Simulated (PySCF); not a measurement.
C₂H₇FNSi₂ (doublet state).
Z-matrix (Å and degrees, GFN2-xTB geometry), rows numbered from 1:
```
C 
N   1  1.2605
Si  2  1.6989  1  136.65
F   3  1.6309  2  115.16  1   -27.99
Si  3  2.2856  2  111.19  1    89.33
C   5  1.9036  3  115.00  2    83.46
H   1  1.0917  2  124.61  3     8.96
H   1  1.0859  2  119.06  3  -171.92
H   3  1.4530  2  103.94  1  -140.49
H   5  1.4797  3  120.43  2   -45.48
H   6  1.0868  5  111.62  3    48.93
H   6  1.0879  5  110.79  3   -70.76
H   6  1.0860  5  111.62  3   169.45
```

The hyperfine couplings belong to this conformer and change with its torsions.

As a line formula: `C=N[Si@@H](F)[SiH]C` [radical].

Method used: UKS B3LYP, pcH-1 on C F H N Si, non-relativistic, mean-field spin-orbit, GIAO (PySCF 2.14.0). Isolated species at its GFN2-xTB geometry (one conformer only). A GFN2-xTB geometry isn't a minimum of the functional, and hyperfine couplings can be far from their values at a DFT geometry, by a factor of two or more for some ions and for spin on atoms past the first row. No stability test was run, so a lower SCF solution isn't excluded.

Q: The isotropic 13C couplings are +6.7, +1.2 MHz. Assign them to C1; C6.

A: 
| site | a_iso (MHz) | ρ(0) (bohr⁻³) | position | distance from Si5 (Å) | spin population | largest \|T\| (MHz) |
| --- | --- | --- | --- | --- | --- | --- |
| C1 | +6.7 | +0.0060 | 3 bonds from Si5 | 4.13 | +0.06 | 9.4 |
| C6 | +1.2 | +0.0011 | 1 bond from Si5 | 1.90 | -0.03 | 5.2 |

Q: The isotropic 29Si couplings are -360.5, -37.8 MHz. Assign them to Si3; Si5.

A: 
| site | a_iso (MHz) | ρ(0) (bohr⁻³) | position | distance from Si5 (Å) | spin population | largest \|T\| (MHz) |
| --- | --- | --- | --- | --- | --- | --- |
| Si3 | -37.8 | +0.0427 | 1 bond from Si5 | 2.29 | +0.03 | 11.3 |
| Si5 | -360.5 | +0.4068 | largest spin population | 0.00 | +0.96 | 172.6 |

ρ(0) is the spin density at the nucleus and T the dipolar tensor; a_iso includes a spin–orbit part; entries for several nuclei are means. The largest Mulliken spin population is on Si5 (+0.96). The angles at Si5 add up to 341.5°, so it is pyramidal.

The spin density at the nucleus, in bohr⁻³, is negative for H9 (-0.0015), for instance. A restricted open-shell determinant has no negative spin density anywhere; here it arises because α and β orbitals differ (spin polarisation).

Nuclei that the bonding pattern makes equivalent are averaged, as if the motion that swaps them (rotation, inversion, ring flip) were fast. The three 1H nuclei of mean +28.0 MHz run from 4.1 to 68.1 MHz in the frozen geometry.

Cost: the PySCF run behind this (13 atoms in its input) took 63 s (wall time) on one thread of Arm Neoverse V1, with a peak memory of 0.89 GiB. The host was shared with other jobs, which can slow a run.
